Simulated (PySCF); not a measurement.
Two spin states of each member, CXY, Y = silyl. Gas-phase values, no solvent. Strings in code marks are SMILES.

Level of theory: PBE0-D3(BJ)/def2-TZVP (PySCF). All candidates: neutral, multiplicity 3. 

- dipole moment: 0.10 D
- highest occupied spin orbital: -7.12 eV

### Question
Name which member has these values.
(A) `[AlH2][C][SiH3]`
(B) `[CH][SiH3]`
(C) `C=C[C][SiH3]`
(D) `B[C][SiH3]`

### Answer
A, `[AlH2][C][SiH3]`. The others give `B[C][SiH3]`: 0.67 D, -6.68 eV; `[CH][SiH3]`: 0.54 D, -7.25 eV; `C=C[C][SiH3]`: 0.87 D, -6.25 eV
